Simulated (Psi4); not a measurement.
C4H10O, singlet, at a GFN2-xTB geometry. Base run: Psi4 1.11 with B3LYP/STO-3G.

The Psi4 input:
```
memory 2 GB

molecule mol {
0 1
  C    -2.509527   -0.112710    0.133814
  C    -1.182413   -0.055656   -0.612560
  C     0.000062    0.001321    0.349161
  C     1.334924    0.058770   -0.385253
  O     2.370656    0.109114    0.573171
  H    -2.551461   -0.994627    0.768849
  H    -3.340932   -0.152860   -0.566055
  H    -2.630918    0.766607    0.762201
  H    -1.166251    0.825204   -1.258767
  H    -1.086781   -0.936324   -1.252118
  H    -0.078887    0.881797    0.988774
  H     0.000498   -0.877845    0.995415
  H     1.365873    0.949229   -1.031033
  H     1.446147   -0.830124   -1.024318
  H     3.219183    0.145687    0.120714
}

set basis sto-3g
set reference rks

energy('b3lyp')
print_variables()
```

Variants of this job, named by their change:

```csv
change,ΔE vs base (µEh),SCF cycles,grid points,basis functions
base,0.0,7,317166,35
dft_spherical_points = 590,10.7,7,619166,35
df_basis_scf = cc-pvtz-jkfit,1243,7,317166,35
dft_spherical_points = 974,11.0,7,1021208,35
scf_type = disk_df,0.0,7,317166,35
dft_radial_points = 99,-0.1,7,416670,35
e_convergence = 1e-8,0.0,7,317166,35
dft_pruning_scheme = robust,-0.1,7,216136,35
d_convergence = 1e-8,0.0,10,317166,35
basis_guess = sto-3g,0.0,1,317166,35
dft_radial_scheme = multiexp,0.6,7,336245,35
diis_max_vecs = 3,0.0,8,317166,35
guess = modhuckel,0.0,12,317166,35
```
